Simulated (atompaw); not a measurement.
Logarithmic derivatives: V (Z = 23), PAW (atompaw)

* Element: vanadium (V)
* Generator: atompaw 4.2.0.5
* Type: PAW
* Functional: LDA (PW92)
* Relativity: scalar-relativistic
* Frozen core: [Ar]
* Valence charge: 5
* Reference configuration: 3d3 4s2 4p0
* Partial waves: 4s (bound): rc 2.50 bohr; 4s channel at 0.75 Ry: rc 3.00 bohr; 4p (bound, empty): rc 3.00 bohr; 4p channel at 4.1 Ry: rc 3.00 bohr; 3d (bound): rc 1.30 bohr; 3d channel at 1.7 Ry: rc 1.30 bohr
* Local potential: troulliermartins scheme with l = 3 at -0.5 Ry, radius 3.00 bohr
* Core correction: smooth core density matched at 1.60 bohr
* Augmentation charge: gaussian compensation charge, radius 1.64 bohr; PAW radius 3.00 bohr; waves and projectors: custom polynom2 7 10 vanderbiltortho

The phase is arctan(r·u′/u) with u = r·R(r), unwrapped; energies in Ry, scanned from -2 to 5 Ry. A pole is an energy at which the radial function vanishes at the test radius. The pseudo phase is shifted by a multiple of π to meet the all-electron one at the reference energy, and phase errors are pseudo minus all-electron; the curves can meet again beyond the range given. Levels narrower than the energy grid can be missing from the lists of poles.

```csv
channel,radius (bohr),reference energy (Ry),"poles, all-electron","poles, pseudo",unbroken range about the reference energy with phases within 0.05 rad,phase error 1 Ry above the reference energy (rad)
s,3.01,-0.36,1.00,"1.00, 3.07",below 2.3,-0.000
p,3.01,-0.11,1.77,1.75,the whole range,-0.004
d,3.01,-0.40,"-0.28, 3.10","-0.28, 3.14",below 4.6,+0.002
```

Phases in the p channel:

```
E (Ry)  all-electron  pseudo
 -2.00         1.314   1.310
 -1.76         1.293   1.290
 -1.52         1.266   1.264
 -1.28         1.232   1.229
 -1.04         1.185   1.183
 -0.80         1.116   1.115
 -0.56         1.008   1.007
 -0.32         0.813   0.813
 -0.08         0.415   0.415
  0.16        -0.294  -0.296
  0.40        -0.891  -0.895
  0.64        -1.188  -1.192
  0.88        -1.341  -1.345
  1.12        -1.433  -1.437
  1.36        -1.496  -1.500
  1.60        -1.543  -1.547
  1.84        -1.581  -1.585
  2.08        -1.614  -1.618
  2.32        -1.645  -1.649
  2.56        -1.677  -1.680
  2.80        -1.710  -1.714
  3.04        -1.748  -1.752
  3.28        -1.796  -1.800
  3.52        -1.861  -1.863
  3.76        -1.958  -1.959
  4.00        -2.124  -2.125
  4.24        -2.463  -2.465
  4.48        -3.150  -3.173
  4.72        -3.846  -3.887
  4.96        -4.191  -4.233
```

Time and hardware: the atompaw run behind this took 3 s of wall time on one thread (processor not recorded).
